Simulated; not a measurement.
Results of a calculation; reference values are marked as such.
Correlation energies from several functionals, in hartree. Species: H 1s1; N [He] 2s2 2p3; Fr [Rn] 7s1; Fe24+ [He]; Co4+ [Ar] 3d5. Code: a radial shooting solver on a logarithmic mesh with Libxc functionals. Model: non-relativistic Kohn-Sham, PBE, spin-polarised, spherical densities, point nucleus. Every spin shell is full or empty, so the densities are truly spherical. Functionals are evaluated on that one density, not self-consistently.

functional	H	N	Fr	Fe24+	Co4+
PW92	-0.021956	-0.42616	-9.0781	-0.25784	-2.0648
VWN5	-0.021915	-0.42858	-9.1140	-0.25867	-2.0752
PZ	-0.022096	-0.42060	-9.0887	-0.25881	-2.0524
Wigner	0	-0.26713	-4.6666	-0.11148	-1.1432
P86	-0.0023858	-0.19573	-6.0369	-0.17141	-1.1840
PW91	-0.0063223	-0.19689	-5.7561	-0.069944	-1.1431
AM05	-0.019181	-0.37988	-8.5643	-0.22467	-1.8978
OP (B88)	0	-0.19313	-4.6133	-0.081726	-1.0374
TPSS	0	-0.18346	-5.3647	-0.049199	-1.0478
revTPSS	0	-0.19172	-5.4103	-0.051027	-1.0641
Tao-Mo	0	-0.15232	-5.2494	-0.033551	-0.98648

Run times: 5 timed runs behind this needed 0.05 to 0.29 s of wall time each (median 0.09 s), on one thread (processor not recorded).
